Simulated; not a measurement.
The numbers below are computed, except where a source is named.
U+, 91 electrons, occupied as [Rn] 5f2.5 7s2 7p0.5 (fractional occupations, a model configuration).

Code: a radial shooting solver on a logarithmic mesh with Libxc functionals. Model: Dirac Kohn-Sham, PBE, spin-unpolarised, spherical densities, finite nucleus; open shells fill j = l - 1/2 first; Fermi nuclear charge, rms radius 5.8571 fm.

Energy parts (eV):
part                       energy
total                  -763676.99
kinetic                 933791.73
electron-nucleus      -1968460.37
Hartree                 283998.58
exchange-correlation    -13006.93

Orbitals (lengths in bohr, moments of r in powers of bohr):
orbital	occ.	eigenvalue (eV)	<1/r>
1s1/2	2	-115655.9	122.4
2s1/2	2	-21610.62	30.96
2p1/2	2	-20861.43	30.95
2p3/2	4	-17034.79	22.79
3s1/2	2	-5463.267	11.27
3p1/2	2	-5117.505	11.19
3p3/2	4	-4235.896	9.030
3d3/2	4	-3679.851	8.934
3d5/2	6	-3500.914	8.498
4s1/2	2	-1399.786	4.831
4p1/2	2	-1243.005	4.724
4p3/2	4	-1013.182	3.983
4d3/2	4	-761.2173	3.803
4d5/2	6	-718.9306	3.650
4f5/2	6	-387.9033	3.382
4f7/2	8	-376.8881	3.325
5s1/2	2	-318.9812	2.142
5p1/2	2	-257.9970	2.031
5p3/2	4	-203.6679	1.757
5d3/2	4	-113.9043	1.535
5d5/2	6	-105.8309	1.478
5f5/2	2.5	-13.6737	0.9529
5f7/2	0	-12.7829	0.9292
6s1/2	2	-57.5035	0.9100
6p1/2	2	-39.6299	0.8095
6p3/2	4	-30.3896	0.6977
7s1/2	2	-10.7681	0.3507
7p1/2	0.5	-7.1703	0.2902
7p3/2	0	-6.0373	0.2577

The highest occupied level is 7p1/2 at -7.170 eV. The configuration is held as typed, so some empty levels lie below it. The density falls to 0.001 e/bohr^3 at r = 5.15 bohr.

Cost: the run behind this needed 0.22 s of wall time on one thread (processor not recorded).
